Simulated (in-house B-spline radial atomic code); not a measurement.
Whole-atom quantities along the 86-electron series, configuration 1s2 2s2 2p6 3s2 3p6 3d10 4s2 4p6 4d10 4f14 5s2 5p6 5d10 5f5/2(6) 6s2. Breit and QED terms are first order and not part of the total energy; the density at the nucleus is averaged over the nuclear charge. Computed with an all-electron radial atomic-structure program (B-spline basis): Dirac-Hartree-Fock, jj configuration that fills j = l - 1/2 first, finite nuclei.

For ions that NIST doesn't list, the configuration is carried over from the isoelectronic series.

```
  ion    Z  E/Z² (Eh)  Σ<r²> (bohr²)  n(0)/Z³ (bohr⁻³)  Lamb diamagnetic shielding (ppm)  repulsion over attraction  Breit energy (eV)  vacuum polarisation (eV)
Bh21+  107     -3.635         15.067            15.412                           18447.2                    0.11607            1751.47                   -567.37
Hs22+  108          ?              ?                 ?                                 ?                          ?                  ?                         ?
Mt23+  109     -3.681         13.889            17.266                             19172                     0.1132            1882.95                   -646.91
Ds24+  110          ?              ?                 ?                                 ?                          ?                  ?                         ?
Rg25+  111    -3.7281         12.852             19.43                           19937.6                    0.11031            2023.58                   -738.82
Cn26+  112    -3.7522         12.378            20.621                           20336.8                    0.10885            2097.57                   -789.93
Fl28+  114    -3.8013         11.508            23.298                           21172.4                    0.10591             2253.5                   -904.26
Mc29+  115          ?              ?                 ?                                 ?                          ?                  ?                         ?
Lv30+  116    -3.8521         10.727            26.449                           22063.5                    0.10293            2420.97                  -1037.34
Ts31+  117    -3.8782         10.367            28.227                           22532.1                    0.10142            2509.41                  -1111.97
Og32+  118    -3.9048         10.024            30.146                           23017.4                   0.099905             2601.2                  -1192.58
```

Q: Fill in the row of Hs22+.

A: E/Z² (Eh): -3.6579; Σ<r²> (bohr²): 14.459; n(0)/Z³ (bohr⁻³): 16.377; Lamb diamagnetic shielding (ppm): 18805.9; repulsion over attraction: 0.11463; Breit energy (eV): 1816.2; vacuum polarisation (eV): -606.12.

Q: Fill in the row of Ds24+.

A: E/Z² (Eh): -3.7044; Σ<r²> (bohr²): 13.355; n(0)/Z³ (bohr⁻³): 18.266; Lamb diamagnetic shielding (ppm): 19548.8; repulsion over attraction: 0.11176; Breit energy (eV): 1952.02; vacuum polarisation (eV): -690.95.

Q: Fill in the row of Mc29+.

A: E/Z² (Eh): -3.8266; Σ<r²> (bohr²): 11.107; n(0)/Z³ (bohr⁻³): 24.853; Lamb diamagnetic shielding (ppm): 21611.3; repulsion over attraction: 0.10442; Breit energy (eV): 2335.78; vacuum polarisation (eV): -968.56.

Q: With what power of Z does the column «Σ<r²> (bohr²)» change over this range?

A: A fit of the logarithm of its size against log Z from Z = 107 to 118 has slope -4.16. Unscreened non-relativistic hydrogenic orbitals would give -2.

Run times: 11 timed runs behind this took 0.84 to 2.3 s of wall time each (median 1.3 s), on one thread (processor not recorded).
